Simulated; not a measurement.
Geometry optimisation, DFT PBE-D3(BJ), scalar-relativistic, plane waves, PAW.

Input:

```yaml
crystal:
  lattice:
    - [7.67918, 0.0, 0.0]
    - [0.0, 15.358359, 0.0]
    - [0.0, 0.0, 17.2555]
  atoms:
    - { symbol: H, position: [0.40939201, 0.0, 0.05795254] }
    - { symbol: H, position: [0.09060797, 0.0, 0.05795254] }
    - { symbol: H, position: [0.90939198, 0.0, 0.05795254] }
    - { symbol: H, position: [0.59060795, 0.0, 0.05795254] }
    - { symbol: H, position: [0.40939201, 0.25, 0.05795254] }
    - { symbol: H, position: [0.09060797, 0.25, 0.05795254] }
    - { symbol: H, position: [0.90939198, 0.25, 0.05795254] }
    - { symbol: H, position: [0.59060795, 0.25, 0.05795254] }
    - { symbol: H, position: [0.40939201, 0.50000001, 0.05795254] }
    - { symbol: H, position: [0.09060797, 0.50000001, 0.05795254] }
    - { symbol: H, position: [0.90939198, 0.50000001, 0.05795254] }
    - { symbol: H, position: [0.59060795, 0.50000001, 0.05795254] }
    - { symbol: H, position: [0.40939201, 0.75000001, 0.05795254] }
    - { symbol: H, position: [0.09060797, 0.75000001, 0.05795254] }
    - { symbol: H, position: [0.90939198, 0.75000001, 0.05795254] }
    - { symbol: H, position: [0.59060795, 0.75000001, 0.05795254] }
    - { symbol: Si, position: [0.24999999, 0.0, 0.10811046] }
    - { symbol: Si, position: [0.74999997, 0.0, 0.10811046] }
    - { symbol: Si, position: [0.24999999, 0.25, 0.10811046] }
    - { symbol: Si, position: [0.74999997, 0.25, 0.10811046] }
    - { symbol: Si, position: [0.24999999, 0.50000001, 0.10811046] }
    - { symbol: Si, position: [0.74999997, 0.50000001, 0.10811046] }
    - { symbol: Si, position: [0.24999999, 0.75000001, 0.10811046] }
    - { symbol: Si, position: [0.74999997, 0.75000001, 0.10811046] }
    - { symbol: Si, position: [0.24999999, 0.125, 0.18678103] }
    - { symbol: Si, position: [0.74999997, 0.125, 0.18678103] }
    - { symbol: Si, position: [0.24999999, 0.37500001, 0.18678103] }
    - { symbol: Si, position: [0.74999997, 0.37500001, 0.18678103] }
    - { symbol: Si, position: [0.24999999, 0.62500001, 0.18678103] }
    - { symbol: Si, position: [0.74999997, 0.62500001, 0.18678103] }
    - { symbol: Si, position: [0.24999999, 0.87500002, 0.18678103] }
    - { symbol: Si, position: [0.74999997, 0.87500002, 0.18678103] }
    - { symbol: Si, position: [0.0, 0.125, 0.2654516] }
    - { symbol: Si, position: [0.49999998, 0.125, 0.2654516] }
    - { symbol: Si, position: [0.0, 0.37500001, 0.2654516] }
    - { symbol: Si, position: [0.49999998, 0.37500001, 0.2654516] }
    - { symbol: Si, position: [0.0, 0.62500001, 0.2654516] }
    - { symbol: Si, position: [0.49999998, 0.62500001, 0.2654516] }
    - { symbol: Si, position: [0.0, 0.87500002, 0.2654516] }
    - { symbol: Si, position: [0.49999998, 0.87500002, 0.2654516] }
    - { symbol: Si, position: [0.0, 0.0, 0.34412216] }
    - { symbol: Si, position: [0.49999998, 0.0, 0.34412216] }
    - { symbol: Si, position: [0.0, 0.25, 0.34412216] }
    - { symbol: Si, position: [0.49999998, 0.25, 0.34412216] }
    - { symbol: Si, position: [0.0, 0.50000001, 0.34412216] }
    - { symbol: Si, position: [0.49999998, 0.50000001, 0.34412216] }
    - { symbol: Si, position: [0.0, 0.75000001, 0.34412216] }
    - { symbol: Si, position: [0.49999998, 0.75000001, 0.34412216] }
    - { symbol: Si, position: [0.24999999, 0.04845345, 0.42047463] }
    - { symbol: Si, position: [0.74999997, 0.04845345, 0.42047463] }
    - { symbol: Si, position: [0.24999999, 0.20154656, 0.39961172] }
    - { symbol: Si, position: [0.74999997, 0.20154656, 0.39961172] }
    - { symbol: Si, position: [0.24999999, 0.54845346, 0.42047463] }
    - { symbol: Si, position: [0.74999997, 0.54845346, 0.42047463] }
    - { symbol: Si, position: [0.24999999, 0.70154657, 0.39961172] }
    - { symbol: Si, position: [0.74999997, 0.70154657, 0.39961172] }
    - { symbol: C, position: [0.58333331, 0.59948449, 0.48943815] }
    - { symbol: F, position: [0.91666662, 0.59948449, 0.47031381] }
    - { symbol: F, position: [0.71750208, 0.59026048, 0.54623164] }
basis:
  ecutwfc: 420.0
kpoints:
  mp_grid: { grid: [2, 1, 1] }
hamiltonian:
  xc: pbe
  dispersion: d3bj
  pseudopotentials: { kind: paw, paw: { folder: soft_1 } }
scf:
  occupations: { method: gaussian, width: 0.05 }
  lower_state_search: "off"
relax:
  f_tol: 0.03
  max_steps: 60
  adjacent_minimum: "off"
  constraints:
    - { sites: [0, 1, 2, 3, 4, 5, 6, 7, 8, 9, 10, 11, 12, 13, 14, 15, 16, 17, 18, 19, 20, 21, 22, 23] }
```

Command:

```bash
$ dft run input.yaml --threads 4 --pin off --max-ram 10240MiB --backend cpu --events-out ev --progress --plain --runs-dir out
```

Question: Where does it end, and by what steps?

Answer: The forces met the threshold. Limits of this set-up: coarse k mesh, thin slab, slab without dipole correction. After 28 steps the energy has fallen by 6.374 eV; F58 moved furthest, 2.99 Å. Parted: Si54–Si56 (2.38 → 3.20 Å). Joined: Si56–C57 (2.55 → 1.80 Å).

```json
{"step": "0", "energy less start (eV)": "0.0000", "largest force component (eV/Å)": "3.323", "accepted": "yes"}
{"step": "1", "energy less start (eV)": "-1.4340", "largest force component (eV/Å)": "2.282", "accepted": "yes"}
{"step": "2", "energy less start (eV)": "-2.2440", "largest force component (eV/Å)": "1.839", "accepted": "yes"}
{"step": "3", "energy less start (eV)": "-3.0396", "largest force component (eV/Å)": "1.893", "accepted": "yes"}
{"step": "4", "energy less start (eV)": "-3.3690", "largest force component (eV/Å)": "1.730", "accepted": "yes"}
{"step": "5", "energy less start (eV)": "-3.6302", "largest force component (eV/Å)": "1.018", "accepted": "yes"}
{"step": "6", "energy less start (eV)": "-3.8403", "largest force component (eV/Å)": "0.485", "accepted": "yes"}
{"step": "7", "energy less start (eV)": "-4.0323", "largest force component (eV/Å)": "0.522", "accepted": "yes"}
{"step": "8", "energy less start (eV)": "-4.2325", "largest force component (eV/Å)": "0.483", "accepted": "yes"}
{"step": "9", "energy less start (eV)": "-4.4244", "largest force component (eV/Å)": "0.504", "accepted": "yes"}
{"step": "10", "energy less start (eV)": "-4.6132", "largest force component (eV/Å)": "0.493", "accepted": "yes"}
{"step": "11", "energy less start (eV)": "-4.7733", "largest force component (eV/Å)": "0.431", "accepted": "yes"}
{"step": "12", "energy less start (eV)": "-4.9055", "largest force component (eV/Å)": "0.304", "accepted": "yes"}
{"step": "13", "energy less start (eV)": "-5.0171", "largest force component (eV/Å)": "0.231", "accepted": "yes"}
{"step": "14", "energy less start (eV)": "-5.1509", "largest force component (eV/Å)": "0.333", "accepted": "yes"}
{"step": "15", "energy less start (eV)": "-5.3435", "largest force component (eV/Å)": "0.444", "accepted": "yes"}
{"step": "16", "energy less start (eV)": "-5.5516", "largest force component (eV/Å)": "0.452", "accepted": "yes"}
{"step": "17", "energy less start (eV)": "-5.7448", "largest force component (eV/Å)": "0.433", "accepted": "yes"}
{"step": "18", "energy less start (eV)": "-5.9100", "largest force component (eV/Å)": "0.376", "accepted": "yes"}
{"step": "19", "energy less start (eV)": "-6.0118", "largest force component (eV/Å)": "0.791", "accepted": "yes"}
{"step": "20", "energy less start (eV)": "-6.1407", "largest force component (eV/Å)": "0.449", "accepted": "yes"}
{"step": "21", "energy less start (eV)": "-6.2243", "largest force component (eV/Å)": "0.495", "accepted": "yes"}
{"step": "22", "energy less start (eV)": "-6.2968", "largest force component (eV/Å)": "0.383", "accepted": "yes"}
{"step": "23", "energy less start (eV)": "-6.3456", "largest force component (eV/Å)": "0.283", "accepted": "yes"}
{"step": "24", "energy less start (eV)": "-6.3631", "largest force component (eV/Å)": "0.288", "accepted": "yes"}
{"step": "25", "energy less start (eV)": "-6.3724", "largest force component (eV/Å)": "0.052", "accepted": "yes"}
{"step": "26", "energy less start (eV)": "-6.3732", "largest force component (eV/Å)": "0.045", "accepted": "yes"}
{"step": "27", "energy less start (eV)": "-6.3737", "largest force component (eV/Å)": "0.031", "accepted": "yes"}
{"step": "28", "energy less start (eV)": "-6.3737", "largest force component (eV/Å)": "0.022", "accepted": "yes"}
```

```xyz
59
Lattice="7.6792 0.0000 0.0000 0.0000 15.3584 0.0000 0.0000 0.0000 17.2555" Properties=species:S:1:pos:R:3
H 3.144 0.000 1.000
H 0.696 0.000 1.000
H 6.983 0.000 1.000
H 4.535 0.000 1.000
H 3.144 3.840 1.000
H 0.696 3.840 1.000
H 6.983 3.840 1.000
H 4.535 3.840 1.000
H 3.144 7.679 1.000
H 0.696 7.679 1.000
H 6.983 7.679 1.000
H 4.535 7.679 1.000
H 3.144 11.519 1.000
H 0.696 11.519 1.000
H 6.983 11.519 1.000
H 4.535 11.519 1.000
Si 1.920 0.000 1.865
Si 5.759 0.000 1.865
Si 1.920 3.840 1.865
Si 5.759 3.840 1.865
Si 1.920 7.679 1.865
Si 5.759 7.679 1.865
Si 1.920 11.519 1.865
Si 5.759 11.519 1.865
Si 1.925 1.924 3.149
Si 5.762 1.924 3.148
Si 1.929 5.746 3.246
Si 5.766 5.758 3.273
Si 1.865 9.591 3.185
Si 5.744 9.605 3.135
Si 1.943 13.443 3.261
Si 5.775 13.438 3.277
Si 0.004 1.868 4.443
Si 3.844 1.853 4.449
Si 0.026 5.768 4.651
Si 3.830 5.770 4.657
Si -0.079 9.583 4.524
Si 3.835 9.551 4.430
Si 0.035 13.503 4.657
Si 3.851 13.463 4.678
Si 0.011 0.111 5.975
Si 3.848 0.090 5.983
Si 0.011 3.764 5.926
Si 3.843 3.760 5.929
Si 0.021 7.736 5.967
Si 3.762 7.768 5.934
Si 0.032 11.521 5.936
Si 3.867 11.412 5.882
Si 1.928 0.482 7.331
Si 5.769 0.490 7.324
Si 1.927 2.692 6.681
Si 5.767 2.706 6.681
Si 1.903 8.218 7.322
Si 5.696 7.829 7.247
Si 1.937 10.449 6.733
Si 5.788 11.022 7.123
C 6.064 9.475 8.004
F 5.651 6.568 8.286
F 7.176 9.478 8.838
```

Whether the end is a true minimum wasn't checked by a vibrational analysis.

Run time: 5.7 min on 4 threads of Arm Neoverse V1, with other jobs on the host, peak memory 3.4 GiB.
